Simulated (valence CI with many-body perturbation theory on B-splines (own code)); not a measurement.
# E1 line list for Ts⁸⁶⁺

Method: relativistic CI+MBPT: three valence electrons over a frozen Dirac-Fock core [Ar] 3d10, radial functions for each j: 11 s, 11 p, 10 d, 8 f, 5 g, 2 h, with the one-electron correlation potential Σ1 (screened to all orders), the two-electron term Σ2, the three-electron term Σ3, Breit, model QED; selected single and double excitations, second order for the rest, scaled by the run's own slope (own B-spline code, finite nucleus).

No measured spectrum was set against this ion. As an estimate, large intervals hold to a few tenths of a per cent, small ones and those within an open d or f shell to about a per cent. The list stops below the first excitations out of the core. The start configuration was taken from a lighter ion of the sequence.

Lines 151 to 200 of 523 in falling wavelength, among levels below 3459.0 eV, chosen from the strongest by gf and those to the six lowest levels. Wavelengths and rates use the calculated energies. Electric multipoles are in the length gauge, E1 and E2 with the static RPA response of the core. Weak lines are less certain than strong ones. Lines between different terms over intervals too small for the method are left out, as are lines whose strength nearly cancels. The highest levels of a list are the least certain.

Levels are named by their leading jj configuration (3d3/2^4 stands for four electrons in 3d with j = 3/2), which in mixed levels can hold well under half, so a name can repeat and another be missing. Letters in brackets count levels of one name in rising energy.

| λ vac (nm) | Upper | Lower | A (s⁻¹) | S (a.u.) |
| --- | --- | --- | --- | --- |
| 3.805 | (4s 4d3/2^2) J=3/2 | (4s 4p3/2 4d3/2) J=1/2 [a] | 1.39e+10 | 1.52e-03 |
| 3.797 | (4s 4d3/2^2) J=3/2 | (4s 4p3/2 4d3/2) J=3/2 [a] | 4.79e+10 | 5.18e-03 |
| 3.767 | (4s^2 4d3/2) J=3/2 | (4s^2 4p3/2) J=3/2 | 5.01e+10 | 5.28e-03 |
| 3.761 | (4s 4p3/2 4d3/2) J=7/2 | (4s 4p3/2^2) J=5/2 | 1.78e+10 | 3.75e-03 |
| 3.758 | (4s 4p1/2 4d3/2) J=5/2 | (4s 4p1/2 4p3/2) J=3/2 [a] | 1.44e+09 | 2.27e-04 |
| 3.754 | (4s 4p3/2 4d3/2) J=1/2 [b] | (4s 4p3/2^2) J=1/2 | 1.33e+10 | 6.97e-04 |
| 3.753 | (4p1/2 4p3/2 4d3/2) J=3/2 [b] | (4p1/2 4p3/2^2) J=5/2 | 3.09e+10 | 3.22e-03 |
| 3.751 | (4s 4d3/2^2) J=5/2 | (4s 4p3/2 4d3/2) J=7/2 | 2.83e+10 | 4.43e-03 |
| 3.741 | (4s 4p1/2 4f5/2) J=5/2 [b] | (4s 4p1/2 4d5/2) J=7/2 | 1.86e+09 | 2.89e-04 |
| 3.736 | (4p1/2 4p3/2 4d3/2) J=5/2 [b] | (4p1/2 4p3/2^2) J=5/2 | 6.29e+09 | 9.71e-04 |
| 3.722 | (4p1/2 4p3/2 4d3/2) J=3/2 [b] | (4p1/2 4p3/2^2) J=3/2 | 1.08e+10 | 1.10e-03 |
| 3.705 | (4p1/2 4p3/2 4d3/2) J=5/2 [b] | (4p1/2 4p3/2^2) J=3/2 | 2.77e+10 | 4.17e-03 |
| 3.684 | (4p1/2 4p3/2 4d3/2) J=1/2 [b] | (4p1/2 4p3/2^2) J=3/2 | 1.03e+11 | 5.10e-03 |
| 3.683 | (4s 4p1/2 4f5/2) J=7/2 | (4s 4p1/2 4d5/2) J=5/2 [a] | 2.68e+08 | 5.29e-05 |
| 3.666 | (4s 4d3/2^2) J=5/2 | (4s 4p3/2 4d3/2) J=5/2 [a] | 4.45e+10 | 6.50e-03 |
| 3.651 | (4s 4d3/2^2) J=5/2 | (4s 4p3/2 4d3/2) J=3/2 [a] | 1.10e+10 | 1.59e-03 |
| 3.621 | (4s 4p1/2 4d3/2) J=3/2 [b] | (4s 4p1/2 4p3/2) J=5/2 | 1.56e+09 | 1.46e-04 |
| 3.583 | (4s 4p1/2 4f5/2) J=5/2 [b] | (4s 4p1/2 4d5/2) J=5/2 [a] | 1.21e+10 | 1.65e-03 |
| 3.578 | (4s 4p1/2 4f5/2) J=3/2 | (4s 4p1/2 4d5/2) J=5/2 [a] | 2.10e+09 | 1.89e-04 |
| 3.523 | (4s 4p3/2 4d3/2) J=3/2 [b] | (4s 4p3/2^2) J=5/2 | 1.53e+10 | 1.32e-03 |
| 3.523 | (4s 4d3/2^2) J=1/2 | (4s 4p3/2 4d3/2) J=1/2 [a] | 1.78e+10 | 7.68e-04 |
| 3.515 | (4s 4d3/2^2) J=1/2 | (4s 4p3/2 4d3/2) J=3/2 [a] | 5.79e+10 | 2.48e-03 |
| 3.498 | (4s 4p1/2 4d3/2) J=1/2 | (4s 4p1/2 4p3/2) J=3/2 [a] | 2.06e+10 | 8.69e-04 |
| 3.467 | (4s 4p3/2 4d3/2) J=5/2 [b] | (4s 4p3/2^2) J=5/2 | 1.44e+10 | 1.78e-03 |
| 3.447 | (4s 4p1/2 4d3/2) J=3/2 [b] | (4s 4p1/2 4p3/2) J=3/2 [a] | 4.32e+10 | 3.49e-03 |
| 3.345 | (4s 4p1/2 4f7/2) J=7/2 [a] | (4s 4p1/2 4d5/2) J=5/2 [b] | 8.66e+09 | 1.28e-03 |
| 3.253 | (4s 4p1/2 4f7/2) J=7/2 [a] | (4s 4p1/2 4d5/2) J=7/2 | 8.83e+09 | 1.20e-03 |
| 3.173 | (4s 4p1/2 4f7/2) J=7/2 [b] | (4s 4p1/2 4d5/2) J=5/2 [b] | 7.22e+11 | 9.10e-02 |
| 3.169 | (4s 4p1/2 4f7/2) J=5/2 | (4s 4p1/2 4d5/2) J=3/2 | 8.60e+11 | 8.10e-02 |
| 3.149 | (4s 4p1/2 4f7/2) J=5/2 | (4s 4p1/2 4d5/2) J=5/2 [b] | 1.34e+11 | 1.24e-02 |
| 3.139 | (4s^2 4f7/2) J=7/2 | (4s^2 4d5/2) J=5/2 | 9.00e+11 | 1.10e-01 |
| 3.136 | (4p1/2^2 4f7/2) J=7/2 | (4p1/2^2 4d5/2) J=5/2 | 6.94e+11 | 8.44e-02 |
| 3.133 | (4s 4p1/2 4f7/2) J=7/2 [a] | (4s 4p1/2 4d5/2) J=5/2 [a] | 8.09e+11 | 9.82e-02 |
| 3.126 | (4s 4p1/2 4f7/2) J=9/2 | (4s 4p1/2 4d5/2) J=7/2 | 6.92e+11 | 1.04e-01 |
| 3.090 | (4s 4p1/2 4f7/2) J=7/2 [b] | (4s 4p1/2 4d5/2) J=7/2 | 1.00e+11 | 1.17e-02 |
| 3.067 | (4s 4p1/2 4f7/2) J=5/2 | (4s 4p1/2 4d5/2) J=7/2 | 8.40e+09 | 7.18e-04 |
| 3.060 | (4s 4d3/2^2) J=3/2 | (4p1/2 4p3/2^2) J=5/2 | 8.18e+07 | 4.63e-06 |
| 3.059 | (4s 4p1/2 4d5/2) J=5/2 [a] | (4s^2 4d3/2) J=3/2 | 1.57e+09 | 1.33e-04 |
| 3.040 | (4s 4d3/2^2) J=3/2 | (4p1/2 4p3/2^2) J=3/2 | 1.32e+08 | 7.35e-06 |
| 2.981 | (4s 4p1/2 4f7/2) J=7/2 [b] | (4s 4p1/2 4d5/2) J=5/2 [a] | 8.84e+09 | 9.25e-04 |
| 2.965 | (4s 4d3/2^2) J=5/2 | (4p1/2 4p3/2^2) J=5/2 | 1.12e+08 | 8.61e-06 |
| 2.960 | (4s 4p1/2 4f7/2) J=5/2 | (4s 4p1/2 4d5/2) J=5/2 [a] | 2.30e+10 | 1.77e-03 |
| 2.880 | (4s 4p1/2 4d5/2) J=5/2 [b] | (4s^2 4d3/2) J=3/2 | 9.74e+09 | 6.89e-04 |
| 2.864 | (4s 4p1/2 4d5/2) J=3/2 | (4s^2 4d3/2) J=3/2 | 1.35e+10 | 6.27e-04 |
| 2.862 | (4p1/2^2 4d5/2) J=5/2 | (4s 4p1/2 4d3/2) J=3/2 [b] | 7.29e+09 | 5.07e-04 |
| 2.857 | (4s 4d3/2^2) J=1/2 | (4p1/2 4p3/2^2) J=3/2 | 1.96e+08 | 4.52e-06 |
| 2.678 | (4p1/2^2 4d5/2) J=5/2 | (4s 4p1/2 4d3/2) J=5/2 | 1.64e+09 | 9.35e-05 |
| 2.581 | (4p1/2^2 4d5/2) J=5/2 | (4s 4p1/2 4d3/2) J=3/2 [a] | 8.02e+09 | 4.08e-04 |
| 2.482 | (4s 4p3/2 4d5/2) J=5/2 [a] | (4s 4p3/2^2) J=3/2 | 9.05e+09 | 4.10e-04 |
| 2.463 | (4s 4p1/2 4f5/2) J=5/2 [a] | (4s 4p1/2 4d3/2) J=3/2 [b] | 5.51e+10 | 2.44e-03 |

The run behind this took 67 s (wall time) on one thread of Arm Neoverse V1. The host was shared with other jobs, which can slow a run.
